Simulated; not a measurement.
CH9AlSiSn, SMILES `[CH3][AlH][SnH2][SiH3]`. The species carries charge 0 and has multiplicity 1. Sn: def2 effective core potential. All single points use the PBE0-D4/def2-TZVP geometry. It is one conformer, not always the lowest.

```xyz
13

C     1.479   -2.018   -0.220
Al   -0.335   -1.802    0.466
Sn   -1.514    0.585    0.491
Si   -0.018    2.452   -0.439
H     1.492   -2.750   -1.036
H     1.922   -1.091   -0.589
H     2.134   -2.420    0.561
H    -1.119   -3.071    1.023
H    -1.985    1.050    2.074
H    -2.964    0.589   -0.427
H     1.234    2.550    0.360
H    -0.689    3.780   -0.418
H     0.363    2.145   -1.845
```

Task: What is the dipole moment at ωB97M-V/def2-TZVPP? (An estimate is asked.)

Result: The calculation gave: 1.51 D, with components (1.02, -1.09, -0.21) D in this frame, pointing from negative to positive charge.

Task: And with PBE, r2SCAN, B3LYP? (Estimate.)

Result: The calculation gave: PBE 1.47 D, r2SCAN 1.49 D, B3LYP 1.48 D.

Task: Give the Mulliken charges with ωB97M-V, PBE, B3LYP in def2-TZVPP. (Estimate.)

Result: The calculation gave: 
```tsv
atom	ωB97M-V	PBE	B3LYP
C1	-0.50	-0.42	-0.43
Al2	0.44	0.38	0.41
Sn3	0.09	0.21	0.26
Si4	-0.02	-0.01	0.05
H5	0.11	0.10	0.09
H6	0.11	0.10	0.10
H7	0.11	0.10	0.09
H8	-0.11	-0.11	-0.13
H9	-0.09	-0.11	-0.13
H10	-0.09	-0.11	-0.13
H11	-0.02	-0.05	-0.06
H12	-0.02	-0.04	-0.06
H13	-0.02	-0.05	-0.06
```

B3LYP here is the variant with VWN-RPA as its local correlation; programs differ in this.

All numbers were calculated with an electronic-structure code.

Wall-clock times of runs on this molecule (13 atoms): PBE0-D4/def2-TZVPP single point, 4.6 s; wB97M-V/def2-TZVPP single point, 18 s; PBE0-D4/def2-TZVP relaxation, 47 s. They ran on 4 threads of Arm Neoverse V1. The hosts were shared, and the program was a development build.
